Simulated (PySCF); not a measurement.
## C₆ coefficients of unlike pairs at UHF

Calculated with PySCF 2.14 from the dipole response of each species, C₆(A,B) = (3/π) ∫ α_A(iu) α_B(iu) du, in atomic units, from isotropic polarisabilities. For ions this is the dispersion term alone; charge-induced terms of lower order in 1/R come first.

| species | configuration | basis | relativity | α (bohr³) | C₆ (like pair) |
| --- | --- | --- | --- | --- | --- |
| Tc | [Kr] 4d5 5s2 (6S) | def2-TZVPPD with the def2 core potential (28 electrons) (6s4p3d2f1g) | core potential | 132.7 | 1487 |
| Be(2+) | 1s2 (1S) | aug-cc-pCVQZ (9s8p6d4f2g) | none | 0.05170 | 0.01102 |
| At+ | [Xe] 4f14 5d10 6s2 6p4 (3P) | aug-cc-pwCVTZ-PP with ECP60MDF (8s7p6d4f1g) | core potential | 23.62 | 236.8 |
| Zn(2+) | [Ar] 3d10 (1S) | dyall-av2z (16s12p7d2f) | none | 2.125 | 5.328 |

Task: Estimate C₆ for At+ with Tc.

Result: The integral gives 496.3. The combination rule 2 C_A C_B / (C_A α_B/α_A + C_B α_A/α_B) gives 441.7 and the geometric mean 593.4.

No spin-orbit coupling is included, so At+, close to jj coupling, stand for model states.

The other pairs:

| pair | C₆ |
| --- | --- |
| Be(2+), Tc | 1.591 |
| At+, Be(2+) | 1.058 |
| Zn(2+), Tc | 55.24 |
| Zn(2+), At+ | 31.87 |
| Zn(2+), Be(2+) | 0.2182 |
